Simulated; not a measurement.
The numbers below are computed, except where a source is named.
The mean radii <r> (bohr) of the occupied orbitals of an atom or ion are listed with their occupations. Code: a radial shooting solver on a logarithmic mesh with Libxc functionals. Model: scalar-relativistic Kohn-Sham, PBE, spin-polarised, spherical densities, point nucleus.

| orbital | occ. | <r> |
|---|---|---|
| 1s up | 1 | 0.009354 |
| 1s down | 1 | 0.009354 |
| 2s up | 1 | 0.03942 |
| 2s down | 1 | 0.03942 |
| 2p up | 3 | 0.04060 |
| 2p down | 3 | 0.04060 |
| 3s up | 1 | 0.1035 |
| 3s down | 1 | 0.1035 |
| 3p up | 3 | 0.1145 |
| 3p down | 3 | 0.1145 |
| 3d up | 5 | 0.1060 |
| 3d down | 5 | 0.1060 |
| 4s up | 1 | 0.2208 |
| 4s down | 1 | 0.2208 |
| 4p up | 3 | 0.2511 |
| 4p down | 3 | 0.2511 |
| 4d up | 5 | 0.2595 |
| 4d down | 5 | 0.2595 |
| 4f up | 7 | 0.2459 |
| 4f down | 7 | 0.2459 |
| 5s up | 1 | 0.4347 |
| 5s down | 1 | 0.4347 |
| 5p up | 3 | 0.5084 |
| 5p down | 3 | 0.5084 |
| 5d up | 5 | 0.5720 |
| 5d down | 5 | 0.5720 |
| 6s up | 1 | 0.8772 |
| 6s down | 1 | 0.8773 |
| 5f up | 7 | 0.6727 |
| 5f down | 7 | 0.6727 |
| 6p up | 3 | 1.106 |
| 6p down | 3 | 1.106 |
| 6d up | 5 | 1.554 |
| 6d down | 5 | 1.538 |
| 7s up | 1 | 2.162 |
| 7s down | 1 | 2.134 |
| 7p up | 2 | 3.566 |

Name the element and its charge. Open shells, if any, are filled with parallel spins first.

Answer. Z = 114, flerovium, charge 0: Fl in [Rn] 5f14 6d10 7s2 7p2. The 1s radius gives Z: for a bare nucleus <r> = (2 gamma + 1)/(2Z) with gamma = sqrt(1 - (Z/c)^2), 0.009254 bohr for Z = 114, and screening makes it slightly larger (0.009354 here). The occupations add up to 114, and the charge is Z minus that.

Run time: the run behind this needed 0.57 s of wall time on one thread (processor not recorded).
